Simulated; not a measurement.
An input meant for Cu₂O₂ (charge 0, singlet; scaled by 1.25).

```yaml
crystal:
  periodic: [false, false, false]
  atoms:
    - {symbol: Cu, position_ang: [1.448865, -0.194708, 0.089765]}
    - {symbol: Cu, position_ang: [-1.448865, 0.194667, -0.089775]}
    - {symbol: O, position_ang: [0.157182, 0.407913, -1.652372]}
    - {symbol: O, position_ang: [-0.157195, -0.407872, 1.652382]}
basis:
  gaussian: {orbitals: pcseg-2, final_grid: {core_spheres: 20, valence_spheres: 16, degree: 47}}
total_charge: -3
magnetization: {spin_polarized: true, initial_magnetization: 1}
hamiltonian: {xc: {name: RPBE}}
scf: {lower_state_search: off}
output: {forces: true}
```

```sh
$ dft run in.yaml --threads 4 --pin off --events-out ev --progress --plain --max-ram 3916MiB
```

Output, abridged:

```
Functional definition: RPBE
1202 factors; their error is unknown
mean field evaluation 1: about -92127.0841 eV, gradient 5.8e2 eV
mean field evaluation 2: about -91156.2796 eV, gradient 5.9e2 eV
mean field evaluation 4: about -92976.1736 eV, gradient 2.1e2 eV
mean field evaluation 8: about -93261.9993 eV, gradient 1.7e2 eV
mean field evaluation 16: about -93362.6885 eV, gradient 1.3e0 eV
mean field evaluation 32: about -93362.8354 eV, gradient 1.0e-2 eV
mean field -93362.83627215 eV, -3431.0209493983 hartree, gradient 1.1e-6 eV, S^2 0.847270; 0 other end points of the search recorded, 0 dependent functions left out
reference -93362.83630267 eV, -3431.0209505199 hartree; 39, 38 occupied and 133, 134 virtual orbitals, 1202 factors
Total energy: -93362.83630267 eV, -3431.0209505199 hartree
Atom 0 at     1.448865    -0.194708     0.089765 Å, force    -1.484627     0.199548    -0.091972 eV/Å
Atom 1 at    -1.448865     0.194667    -0.089775 Å, force     1.456176    -0.195616     0.090236 eV/Å
Atom 2 at     0.157182     0.407913    -1.652372 Å, force    -0.108585    -0.320650     1.291860 eV/Å
Atom 3 at    -0.157195    -0.407872     1.652382 Å, force     0.137036     0.316718    -1.290124 eV/Å
Dipole moment:     0.006269    -0.000868     0.000382 e Å
Checks for a lower state left out: stability, starts, cluster_reference, orbital_swaps, neighbouring_geometries, increment
```

Task: Something in this input is off. What?

Result: The charge is far from what the species holds (-3 typed, 0 meant). The run converged. The result belongs to that input, not to the species as meant. The highest occupied level of an anion often lies above zero with these methods, and sets without diffuse functions describe the outer electron poorly. The charge -3 doublet is spin-contaminated (final ⟨S²⟩ up to 0.85, 0.75 for a pure state).

The run behind this (4 atoms in its input) took 12 s (wall time) on 4 threads of Arm Neoverse V2. The host was shared, so the time is rough. The program was a development build.
